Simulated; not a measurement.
Results of a calculation; reference values are marked as such.
Species: Be+. Configuration: [He] 2s1. Level of theory: Dirac Kohn-Sham, BLYP, spin-unpolarised, spherical densities, point nucleus; speed of light set to 685.18 atomic units (5 times the physical value, a model run) (a radial shooting solver on a logarithmic mesh with Libxc functionals).

Normalised radial functions P(r) = r R(r) (large component), r in bohr:

```
   r/bohr * 1s1/2, o 2s1/2 (the largest magnitude, 1.39, reaches the edge; | marks zero, & curves that meet)
  0.03889                             | o       *
   0.0428                             | o       *
   0.0475                             |  o       *
   0.0527                             |  o        *
  0.05848                             |  o         *
  0.06437                             |  o          *
  0.07142                             |   o          *
  0.07925                             |   o            *
  0.08794                             |   o             *
  0.09758                             |   o              *
   0.1074                             |    o              *
   0.1192                             |    o               *
   0.1322                             |    o                *
   0.1467                             |    o                  *
   0.1615                             |     o                 *
   0.1792                             |     o                  *
   0.1989                             |     o                   *
   0.2207                             |     o                    *
   0.2448                             |     o                    *
   0.2695                             |     o                    *
   0.2991                             |    o                     *
   0.3318                             |    o                    *
   0.3682                             |   o                     *
   0.4053                             |   o                    *
   0.4497                             |  o                   *
    0.499                             | o                   *
   0.5537                             |o                  *
   0.6144                            o|                 *
   0.6763                           o |               *
   0.7504                          o  |            *
   0.8327                        o    |          *
   0.9239                      o      |        *
    1.017                     o       |      *
    1.128                    o        |     *
    1.252                  o          |   *
    1.389                 o           |  *
    1.542                o            | *
    1.697                o            |*
    1.883                o            |*
    2.089                o            *
    2.318                o            *
    2.552                 o           *
    2.832                   o         *
    3.142                    o        *
    3.486                      o      *
    3.869                       o     *
    4.258                        o    *
    4.725                          o  *
    5.243                           o *
    5.818                            o*
    6.404                            o*
    7.106                            o*
    7.884                             &
```

1s1/2: eigenvalue -118.15 eV, 0 radial nodes, <r> = 0.420 bohr, 90 % of the charge inside 0.758 bohr. 2s1/2: eigenvalue -13.636 eV, 1 radial node at r = 0.587 bohr, <r> = 2.28 bohr, 90 % of the charge inside 3.56 bohr.

Run time: the run behind this took 0.04 s (wall time) on one thread (processor not recorded).
